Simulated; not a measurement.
`B[SiH](F)CC` → `B[Si](C)(C)F`  (isomerisation)

Program: an electronic-structure code. Geometries: PBE0-D4/def2-TZVP. ΔE: electronic, gas phase. CCSD(T)/CBS is the MP2 limit (def2-TZVPP, def2-QZVPP) plus CCSD(T) − MP2 in def2-TZVPP, frozen cores. DFT in def2-TZVPP. B3LYP here is the variant with VWN-RPA as its local correlation; programs differ in this. One conformer a species, not always the lowest.

```json
{"level": "PBE-D4", "ΔE (kJ/mol)": "-58.9", "difference from CCSD(T)/CBS": "0.3"}
{"level": "r2SCAN-D4", "ΔE (kJ/mol)": "-63.0", "difference from CCSD(T)/CBS": "-3.8"}
{"level": "PBE0-D4", "ΔE (kJ/mol)": "-59.5", "difference from CCSD(T)/CBS": "-0.3"}
{"level": "B3LYP-D4", "ΔE (kJ/mol)": "-58.9", "difference from CCSD(T)/CBS": "0.3"}
{"level": "ωB97X-V", "ΔE (kJ/mol)": "-57.7", "difference from CCSD(T)/CBS": "1.5"}
{"level": "ωB97M-V", "ΔE (kJ/mol)": "-61.1", "difference from CCSD(T)/CBS": "-1.9"}
{"level": "B2PLYP", "ΔE (kJ/mol)": "-58.7", "difference from CCSD(T)/CBS": "0.5"}
{"level": "PBE", "ΔE (kJ/mol)": "-58.1", "difference from CCSD(T)/CBS": "1.1"}
{"level": "r2SCAN", "ΔE (kJ/mol)": "-62.8", "difference from CCSD(T)/CBS": "-3.6"}
{"level": "PBE0", "ΔE (kJ/mol)": "-58.7", "difference from CCSD(T)/CBS": "0.5"}
{"level": "B3LYP", "ΔE (kJ/mol)": "-57.7", "difference from CCSD(T)/CBS": "1.5"}
{"level": "HF/def2-TZVPP", "ΔE (kJ/mol)": "-53.7", "difference from CCSD(T)/CBS": "5.5"}
{"level": "MP2/def2-TZVPP", "ΔE (kJ/mol)": "-60.0", "difference from CCSD(T)/CBS": "-0.8"}
{"level": "SCS-MP2/def2-TZVPP", "ΔE (kJ/mol)": "-56.2", "difference from CCSD(T)/CBS": "3.0"}
{"level": "CCSD/def2-TZVPP", "ΔE (kJ/mol)": "-57.3", "difference from CCSD(T)/CBS": "1.9"}
{"level": "CCSD(T)/def2-TZVPP", "ΔE (kJ/mol)": "-57.9", "difference from CCSD(T)/CBS": "1.3"}
{"level": "HF/def2-QZVPP", "ΔE (kJ/mol)": "-53.7", "difference from CCSD(T)/CBS": "5.5"}
{"level": "MP2/def2-QZVPP", "ΔE (kJ/mol)": "-60.8", "difference from CCSD(T)/CBS": "-1.6"}
{"level": "SCS-MP2/def2-QZVPP", "ΔE (kJ/mol)": "-57.1", "difference from CCSD(T)/CBS": "2.1"}
{"level": "HF/CBS(def2)", "ΔE (kJ/mol)": "-53.7", "difference from CCSD(T)/CBS": "5.5"}
{"level": "MP2/CBS(def2)", "ΔE (kJ/mol)": "-61.3", "difference from CCSD(T)/CBS": "-2.1"}
{"level": "CCSD/CBS(def2)", "ΔE (kJ/mol)": "-58.7", "difference from CCSD(T)/CBS": "0.5"}
{"level": "CCSD(T)/CBS", "ΔE (kJ/mol)": "-59.2", "difference from CCSD(T)/CBS": "0"}
```

Largest T1 diagnostic among the species: 0.011.

In def2-TZVPP, CCSD(T) changes the Hartree–Fock value by −4.1 kJ/mol (the triples alone add −0.5 kJ/mol) and MP2 changes it by −6.3 kJ/mol.

CCSD(T)/CBS has its own doubt, a few kJ/mol and more with outer-core shells, so smaller differences from it don't rank the levels.

Wall times of runs on species here (13 atoms): PBE-D4/def2-TZVPP single point (2 runs), 2.2 to 2.5 s each; r2SCAN-D4/def2-TZVPP single point (2 runs), 3.9 to 4.1 s each; B3LYP-D4/def2-TZVPP single point (2 runs), 4 to 4.4 s each; wB97M-V/def2-TZVPP single point (2 runs), 10 to 11 s each; MP2/def2-QZVPP single point (2 runs), 20 to 23 s each; CCSD(T)/def2-TZVPP single point (2 runs), 2.7 to 3.1 min each. They ran on 4 threads of Arm Neoverse V2. The hosts were shared, so the times are rough. The program was a development build.
